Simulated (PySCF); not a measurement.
phenol (C$_{6}$H$_{6}$O), singlet, geometry from GFN2-xTB. Base run: SCAN/STO-3G (PySCF).

Geometry (Å):
```xyz
13

O      2.2593    -0.2989    -0.2871
C      0.9224    -0.1105    -0.1121
C      0.0573    -1.1255    -0.5089
C     -1.3052    -0.9696    -0.3467
C     -1.8189     0.1913     0.2090
C     -0.9583     1.2001     0.6034
C      0.4084     1.0539     0.4453
H      2.7420     0.4749     0.0274
H      0.4739    -2.0222    -0.9395
H     -1.9716    -1.7607    -0.6566
H     -2.8846     0.3083     0.3337
H     -1.3492     2.1086     1.0376
H      1.0811     1.8440     0.7542
```
All else is at PySCF's defaults.
Base energy -303.47332 Eh.

The base run was repeated with changes; each row names its change, and settings that it needs were set with it.

```
change                                     ΔE vs base (mEh)  grid points  electrons on the grid
-----------------------------------------  ----------------  -----------  ---------------------
base                                                  0.000       157640               49.99997
grids.atom_grid = (150, 974)                         -2.298      1045024               50.00000
grids.prune = dft.gen_grid.sg1_prune                 -0.007        70176               50.00003
small_rho_cutoff = 0                                  0.000       157640               49.99997
grids.atom_grid = (99, 590)                          -0.619       418424               50.00000
grids.level = 0                                     -25.177        11328               50.00521
grids.atom_grid = (50, 194)                           0.545        85528               50.00007
grids.level = 2                                       1.075       110688               49.99997
grids.radi_method = mura_knowles                     -5.986       149216               49.99997
grids.prune = dft.gen_grid.treutler_prune            -0.026       136328               49.99997
grids.atom_grid = (75, 302)                           0.001       187824               49.99997
```
